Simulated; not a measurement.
`I[SiH]1C[SiH2]1` + HCl → `Cl[SiH]1C[SiH2]1` + HI at 298.15 K and 1 bar (ligand exchange at the Si–I bond).

Program: an electronic-structure code. Geometries: PBE0-D4/def2-TZVP. ΔE: electronic, gas phase. CBS: MP2 limit from def2 TZ/QZ plus the TZ coupled-cluster correction, frozen cores. This one scheme is used for every species. def2 core potentials past Kr. For I outer-core shells are correlated without core-valence functions, which leaves a few kJ/mol of doubt a bond.

```csv
species,CCSD(T)/CBS energy (Eh),H − E (kJ/mol),S (J/(mol·K))
`I[SiH]1C[SiH2]1`,-916.65861,156.4,349.3
HCl,-460.38127,26.6,186.8
`Cl[SiH]1C[SiH2]1`,-1079.00337,157.5,329.3
HI,-298.03592,22.7,206.5
```

H − E and S are ideal-gas, rigid-rotor, harmonic terms from PBE0-D4/def2-TZVP, for one conformer and one mirror image of each species. 1 Eh = 2625.50 kJ/mol, R = 8.31446 J/(mol·K).

Problem. By hand: ΔE, ΔH, ΔS and ΔG.

Solution. ΔE = (-1079.00337) + (-298.03592) − (-916.65861) − (-460.38127) = 0.00059 Eh = 1.5 kJ/mol. Δ(H − E) = 157.5 + 22.7 − 156.4 − 26.6 = -2.8, so ΔH = -1.3 kJ/mol. ΔS = 329.3 + 206.5 − 349.3 − 186.8 = -0.3 J/(mol·K). ΔG = -1.3 − 298.15 × (-0.3)/1000 = -1.2 kJ/mol.

Problem. By hand: the equilibrium constant, and the temperature at which ΔG would vanish if ΔH and ΔS stayed fixed.

Solution. log₁₀ K = −ΔG/(RT ln 10) = 0.2. ΔG = 0 at ΔH/ΔS = 4333 K, far beyond where these terms or the molecules hold.

The number of gas molecules stays the same, so ΔS is small and ΔH decides. The sign of ΔG lies within the doubt. A doubt of 5 kJ/mol in ΔE shifts log₁₀ K by 0.9 here. Other conformers and mirror images would add mixing entropy, several J/(mol·K) or more a flexible species. These are equilibria of isolated gas molecules and say nothing of rates. Largest T1 diagnostic: 0.012 (customary marks: 0.02 for closed shells, 0.045 for open ones).

Wall times of runs on species here (2 to 9 atoms): PBE0-D4/def2-TZVP relaxation (4 runs), 0.65 to 36 s each; PBE0-D4/def2-TZVP vibrational analysis (4 runs), 1.5 s to 2.3 min each. They ran on 2 to 4 threads of Arm Neoverse V2 (where recorded). Some hosts were shared, so the times are rough. The program was a development build.
